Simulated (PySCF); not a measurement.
Input for PySCF:
```python
from pyscf import gto, scf, dft

mol = gto.Mole()
mol.atom = '''
    F    -1.823721   -1.324906   -0.101471
    C    -0.911251   -0.420894   -0.475112
    Cl   -1.547867    0.739518   -1.582125
    C     0.329242   -0.460658   -0.092334
    C     1.556263   -0.410776    0.326237
    Cl    2.029946    0.472383    1.730371
    H     2.372615   -0.924202   -0.159687
'''
mol.basis = 'cc-pv(d+d)z'
mol.charge = 0
mol.spin = 0
mol.verbose = 4
mol.max_memory = 1800
mol.build()

mf = dft.RKS(mol)
mf.xc = 'pbe0'
mf = mf.density_fit(auxbasis='def2-universal-jkfit')
mf.kernel()
```

Estimate the HOMO energy that DF-PBE0/cc-pV(D+d)Z (PySCF) returns for this input.

-7.78 eV

What number of basis functions does DF-PBE0/cc-pV(D+d)Z give?

107

Estimate the dipole moment that DF-PBE0/cc-pV(D+d)Z returns for this input.

1.20 D

What nuclear repulsion energy does DF-PBE0/cc-pV(D+d)Z give?

302.6699 Eh

What Mulliken (on the basis functions themselves) charges in atom order does DF-PBE0/cc-pV(D+d)Z give?

F1 -0.13, C2 -0.15, Cl3 -0.01, C4 0.45, C5 -0.25, Cl6 -0.02, H7 0.10

What HOMO-LUMO gap does DF-PBE0/cc-pV(D+d)Z give?

6.51 eV
